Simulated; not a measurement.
Cartesian coordinates in Å:
```
C 0.002 -0.821 -2.034
C -0.182 -0.046 -0.967
N 0.472 -0.152 0.246
Ge 0.008 0.740 1.756
F -1.281 -0.102 2.577
H -0.551 -0.633 -2.943
H 0.700 -1.651 -2.029
H -0.895 0.774 -1.014
H 1.112 -0.928 0.318
H -0.573 2.098 1.363
H 1.189 0.721 2.727
```

The species carries charge 0 and has multiplicity 1.

(1) List the PBE0/def2-TZVPP orbital energies in eV. (An estimate is asked.)

Results:

(1) Computed: Occupied: -10861.02, -1359.19, -1209.01, -1209.00, -1209.00, -672.93, -391.93, -279.28, -277.60, -172.01, -121.84, -121.80, -121.77, -35.03, -34.71, -34.63, -34.58, -34.57, -31.56, -25.55, -20.65, -16.79, -16.32, -13.52, -13.34, -12.05, -11.77, -11.57, -10.50, -10.37, -10.09, -9.85, -6.33. Lowest empty: 0.31, 0.68, 0.93, 1.02, 1.81, 2.23, 2.55, 3.40.
